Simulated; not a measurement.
`BCB(N)[SiH3]` + H₂ → BH₃ + `CB(N)[SiH3]` at 500 K and 1 bar (hydrogenolysis of a B–C bond).

Computed with an electronic-structure code on PBE0-D4/def2-TZVP structures; ΔE is electronic, products minus reactants. CCSD(T)/CBS adds triple-zeta CCSD(T) − MP2 to the extrapolated MP2 energy (def2 sets, frozen cores). This one scheme is used for every species. One conformer a species, not always the lowest.

```tsv
species	CCSD(T)/CBS energy (Eh)	H − E (kJ/mol)	S (J/(mol·K))
`BCB(N)[SiH3]`	-436.86385	330.6	450.4
H₂	-1.17544	41.0	145.5
BH₃	-26.55200	86.8	208.8
`CB(N)[SiH3]`	-411.48616	291.5	403.7
```

H − E and S are ideal-gas, rigid-rotor, harmonic terms from PBE0-D4/def2-TZVP, for one conformer and one mirror image of each species. For small species the MP2-based limit differs from directly extrapolated CCSD(T) by up to some mEh (0.8 for H₂); such offsets cancel only in part. 1 Eh = 2625.50 kJ/mol, R = 8.31446 J/(mol·K).

Task: By hand: ΔE, ΔH, ΔS and ΔG.

Result: ΔE = (-26.55200) + (-411.48616) − (-436.86385) − (-1.17544) = 0.00113 Eh = 3.0 kJ/mol. Δ(H − E) = 86.8 + 291.5 − 330.6 − 41.0 = 6.7, so ΔH = 9.7 kJ/mol. ΔS = 208.8 + 403.7 − 450.4 − 145.5 = 16.6 J/(mol·K). ΔG = 9.7 − 500 × (16.6)/1000 = 1.4 kJ/mol.

Task: By hand: the equilibrium constant, and the temperature at which ΔG would vanish if ΔH and ΔS stayed fixed.

Result: log₁₀ K = −ΔG/(RT ln 10) = -0.1. ΔG = 0 at ΔH/ΔS = 584 K, though so small a ΔH makes that figure unsure.

TΔS isn't small against ΔH here. The sign of ΔG lies within the doubt. A doubt of 5 kJ/mol in ΔE shifts log₁₀ K by 0.5 here. Other conformers and mirror images would add mixing entropy, several J/(mol·K) or more a flexible species. Modes under 60 cm⁻¹, often nearly free rotors, make the harmonic entropy too high. These are equilibria of isolated gas molecules and say nothing of rates. Largest T1 diagnostic: 0.013 (customary marks: 0.02 for closed shells, 0.045 for open ones).

Wall times of runs on species here (2 to 14 atoms): PBE0-D4/def2-TZVP relaxation (4 runs), 0.15 to 70 s each; PBE0-D4/def2-TZVP vibrational analysis (4 runs), 0.15 s to 3.9 min each. They ran on 2 to 4 threads of Arm Neoverse V1 or Intel Xeon Platinum 8581C (where recorded). Some hosts were shared, so the times are rough. The program was a development build.
